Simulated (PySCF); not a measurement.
# GeH2(NHEt)2: computed shieldings and shifts

GeH2(NHEt)2, C4H14GeN2, point group C1.

Geometry:
```json
{"atom": "Ge1", "x (Å)": "0.327", "y (Å)": "-0.012", "z (Å)": "0.059"}
{"atom": "H2", "x (Å)": "1.112", "y (Å)": "-0.034", "z (Å)": "1.396"}
{"atom": "H3", "x (Å)": "1.329", "y (Å)": "-0.047", "z (Å)": "-1.124"}
{"atom": "N4", "x (Å)": "-0.767", "y (Å)": "1.444", "z (Å)": "0.215"}
{"atom": "C5", "x (Å)": "-0.348", "y (Å)": "2.675", "z (Å)": "0.845"}
{"atom": "C6", "x (Å)": "0.498", "y (Å)": "3.598", "z (Å)": "-0.024"}
{"atom": "H7", "x (Å)": "-1.386", "y (Å)": "1.589", "z (Å)": "-0.577"}
{"atom": "H8", "x (Å)": "-1.240", "y (Å)": "3.224", "z (Å)": "1.199"}
{"atom": "H9", "x (Å)": "0.217", "y (Å)": "2.418", "z (Å)": "1.759"}
{"atom": "H10", "x (Å)": "1.434", "y (Å)": "3.105", "z (Å)": "-0.332"}
{"atom": "H11", "x (Å)": "0.762", "y (Å)": "4.525", "z (Å)": "0.510"}
{"atom": "H12", "x (Å)": "-0.044", "y (Å)": "3.881", "z (Å)": "-0.941"}
{"atom": "N13", "x (Å)": "-0.812", "y (Å)": "-1.395", "z (Å)": "-0.290"}
{"atom": "C14", "x (Å)": "-0.384", "y (Å)": "-2.637", "z (Å)": "-0.893"}
{"atom": "C15", "x (Å)": "0.276", "y (Å)": "-3.630", "z (Å)": "0.056"}
{"atom": "H16", "x (Å)": "-1.563", "y (Å)": "-1.510", "z (Å)": "0.385"}
{"atom": "H17", "x (Å)": "-1.250", "y (Å)": "-3.120", "z (Å)": "-1.381"}
{"atom": "H18", "x (Å)": "0.316", "y (Å)": "-2.396", "z (Å)": "-1.712"}
{"atom": "H19", "x (Å)": "1.188", "y (Å)": "-3.204", "z (Å)": "0.504"}
{"atom": "H20", "x (Å)": "0.556", "y (Å)": "-4.560", "z (Å)": "-0.465"}
{"atom": "H21", "x (Å)": "-0.404", "y (Å)": "-3.898", "z (Å)": "0.881"}
```

GIAO calculations in PySCF 2.14 on the PBE0-D3(BJ)/def2-SVP structure: isolated species, non-relativistic, equivalent atoms averaged; basis pcSseg-1 (pcSseg-2 on Ge).

Q: Give the isotropic shieldings (ppm) with B3LYP, PBE, PBE0.

A: 
```csv
atoms,environment,B3LYP,PBE,PBE0
Ge1,"germanium bonded to 2 N, 2 H",1316,1287,1349
N4/N13,"nitrogen bonded to C, Ge, H",210.5,206.8,219.2
C5/C14,"carbon bonded to C, N, 2 H",135.5,135.5,142.3
C6/C15,"carbon bonded to C, 3 H",154.1,155.1,160.0
H2/H3,hydrogen on a germanium bonded to 2 N,26.13,25.60,26.01
H8/H9/H17/H18,"hydrogen on a carbon bonded to C, N",28.53,28.23,28.44
H10/H11/H12/H19/H20/H21,hydrogen on a carbon bonded to C,30.38,30.21,30.28
H7/H16,"hydrogen on a nitrogen bonded to C, Ge",31.25,30.94,31.16
HOMO–LUMO gap (eV),–,6.90,5.19,7.38
```

Q: And the chemical shifts, against references computed in the same way?

A: 
| atoms | nucleus, reference | B3LYP | PBE | PBE0 |
| --- | --- | --- | --- | --- |
| N4/N13 | ¹⁵N, NH3 | 53.0 | 58.3 | 46.5 |
| C5/C14 | ¹³C, TMS | 43.7 | 44.6 | 42.1 |
| C6/C15 | ¹³C, TMS | 25.2 | 24.9 | 24.4 |
| H2/H3 | ¹H, TMS | 5.25 | 5.60 | 5.26 |
| H8/H9/H17/H18 | ¹H, TMS | 2.85 | 2.97 | 2.82 |
| H10/H11/H12/H19/H20/H21 | ¹H, TMS | 1.00 | 0.99 | 0.99 |
| H7/H16 | ¹H, TMS | 0.14 | 0.26 | 0.11 |

Q: Which part of the shielding of Ge1 depends on the functional?

A: Diamagnetic: B3LYP 2763, PBE 2764, PBE0 2763 ppm; paramagnetic: B3LYP -1447, PBE -1477, PBE0 -1415 ppm. The diamagnetic part, set mainly by inner electrons, hardly moves; the paramagnetic part goes with low-lying magnetically allowed excitations and carries the spread.

Q: What couplings does PBE/pcJ-1 (pcSseg-1 on Ge) (spin–dipole term only in couplings to heteroatoms) give?

A: ¹J(C5,H8) = 125.9, ¹J(C6,H10) = 119.5, ¹J(N4,H7) = -71.9, ¹J(C5,C6) = 30.5, ¹J(N4,C5) = -4.8, ²J(H2,H3) = 31.6, ²J(H8,H9) = -14.3, ²J(H10,H11) = -12.1, ²J(H2,N4) = -5.8, ²J(N4,N13) = 5.7, ²J(C5,H10) = -2.9, ²J(N4,H8) = -2.3, ³J(H7,H8) = 9.9, ³J(H8,H10) = 7.3 Hz (averaged over equivalent pairs; isotopes ¹³C, ¹H, ¹⁵N).

Relativistic effects, spin–orbit coupling among them, are left out; they matter for Ge and for the light atoms bonded to it. Experimental scales use liquid or dissolved standards, which lie at an offset from isolated NH3 (liquid NH3: subtract about 20 ppm).

Wall times with 21 atoms in the input: B3LYP/pcSseg-1 Ge:pcSseg-2 NMR shielding, 73 s; PBE/pcSseg-1 Ge:pcSseg-2 NMR shielding, 90 s; PBE0/pcSseg-1 Ge:pcSseg-2 NMR shielding, 1.8 min; PBE/pcJ-1 Ge:pcSseg-1 indirect spin-spin coupling, 2.2 min. They ran on 2 threads of Intel Xeon at 2.5 GHz. Each time covers all that its run computed. The hosts were shared with other jobs, which can slow a run.
